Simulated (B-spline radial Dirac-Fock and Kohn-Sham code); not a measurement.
## How the binding energies of No²⁴⁺ add up

System: nobelium as No²⁴⁺, [Xe] 4f14 5d10; nuclear rms radius 5.8989 fm (A = 259).

Model: Dirac-Fock ΔSCF + Breit + QED. Program: an atomic code on a B-spline grid. Correlation energy is missing from these numbers. Energies are counted from the vacuum level.

All terms are in eV, carry their sign (relaxation lowers the binding energy) and add up to the binding energy; ⟨r⟩ is the mean radius of the orbital in the initial state.

| subshell | −ε (Koopmans) | relaxation | Breit | QED | binding energy | ⟨r⟩ (bohr) |
| --- | --- | --- | --- | --- | --- | --- |
| 1s | 150992.9 | -104.13 | -693.45 | -372.11 | 149823.2 | 0.012 |
| 2s | 30070.3 | -57.50 | -91.48 | -66.10 | 29855.3 | 0.048 |
| 2p1/2 | 29104.9 | -64.28 | -151.80 | -8.98 | 28879.8 | 0.038 |
| 2p3/2 | 22613.7 | -55.65 | -73.63 | -9.43 | 22475.0 | 0.050 |
| 3s | 8373.1 | -28.56 | -19.12 | -15.44 | 8310.0 | 0.125 |
| 3p1/2 | 7929.5 | -30.46 | -31.87 | -2.58 | 7864.6 | 0.117 |
| 3p3/2 | 6380.0 | -25.89 | -14.55 | -2.67 | 6336.9 | 0.138 |
| 3d3/2 | 5698.6 | -29.92 | -13.57 | 0.96 | 5656.1 | 0.118 |
| 3d5/2 | 5407.8 | -28.50 | -9.09 | 0.28 | 5370.5 | 0.124 |
| 4s | 2735.0 | -9.72 | -4.86 | -4.29 | 2716.2 | 0.269 |
| 4p1/2 | 2527.2 | -10.02 | -8.13 | -0.62 | 2508.4 | 0.266 |
| 4p3/2 | 2095.2 | -7.93 | -3.25 | -0.68 | 2083.3 | 0.304 |
| 4d3/2 | 1770.0 | -8.41 | -2.68 | 0.29 | 1759.2 | 0.297 |
| 4d5/2 | 1693.6 | -7.84 | -1.54 | 0.11 | 1684.3 | 0.307 |
| 4f5/2 | 1265.1 | -9.04 | -0.48 | 0.30 | 1255.9 | 0.289 |
| 4f7/2 | 1243.8 | -8.72 | 0.05 | 0.22 | 1235.3 | 0.294 |
| 5s | 1079.5 | -1.77 | -1.39 | -1.23 | 1075.1 | 0.537 |
| 5p1/2 | 987.9 | -1.73 | -2.22 | -0.16 | 983.8 | 0.548 |
| 5p3/2 | 865.4 | -1.26 | -0.85 | -0.18 | 863.1 | 0.613 |
| 5d3/2 | 722.8 | -1.17 | -0.61 | 0.08 | 721.1 | 0.644 |
| 5d5/2 | 702.7 | -1.03 | -0.32 | 0.04 | 701.4 | 0.663 |

For the deepest level, K (1s), the Breit terms make up -0.463 % of the binding energy, QED -0.248 % and orbital relaxation -0.069 %.

Spin-orbit splittings: 2p 6404.8 eV, 3p 1527.7 eV, 3d 285.6 eV, 4p 425.1 eV, 4d 74.87 eV, 4f 20.55 eV, 5p 120.8 eV, 5d 19.73 eV.

Going to the tabulated ground configuration of the next ion removes an electron from O5 (5d5/2), computed at 701.4 eV. NIST lists 701 ± 4 eV as the ionisation energy of this species (theoretical), -0.35 eV from the computed value, within the stated uncertainty.
